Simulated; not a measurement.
Input (r2SCAN/def2-TZVPD):

Input:
```yaml
crystal:
  periodic: [false, false, false]
  atoms:
    - {symbol: Sn, position_ang: [0.00064110, -0.00096402, -0.03368912]}
    - {symbol: H, position_ang: [1.47232377, 0.01216007, 0.87089296]}
    - {symbol: H, position_ang: [-1.50437896, 0.03604111, 0.81356294]}
basis:
  gaussian:
    orbitals: def2-TZVPD
hamiltonian:
  xc: {name: r2SCAN}
magnetization: {spin_polarized: true, initial_magnetization: 2}
output: {forces: true}
```

End of the output:

```
integrals: 0.01 GiB planned
506 factors; their error is unknown
mean field: 0.21 GiB planned
mean field evaluation 1: about -5863.4614 eV, gradient 8.2e0 eV
mean field evaluation 2: about -5863.6009 eV, gradient 8.0e0 eV
mean field evaluation 4: about -5863.9317 eV, gradient 2.8e-1 eV
mean field evaluation 8: about -5863.9287 eV, gradient 6.4e-2 eV
mean field -5863.92876593 eV, -215.4954074342 hartree, gradient 7.0e-5 eV, S^2 2.004007; 0 other end points of the search recorded, 0 dependent functions left out
the calculation of the forces begins
reference -5863.92878414 eV, -215.4954081033 hartree; 13, 11 occupied and 61, 63 virtual orbitals, 506 factors
Total energy: -5863.92878414 eV, -215.4954081033 hartree
Atom 0 at     0.000641    -0.000964    -0.033689 Å, force    -0.003117     0.004686     0.163768 eV/Å
Atom 1 at     1.472324     0.012160     0.870893 Å, force    -0.123810    -0.001337    -0.084298 eV/Å
Atom 2 at    -1.504379     0.036041     0.813563 Å, force     0.126927    -0.003349    -0.079469 eV/Å
Dipole moment:     0.001124    -0.001690    -0.059051 e Å
```

This is an excited triplet: at this geometry the singlet lies 0.70 eV lower at CCSD(T)/CBS(def2-TZVPPD,def2-QZVPPD).
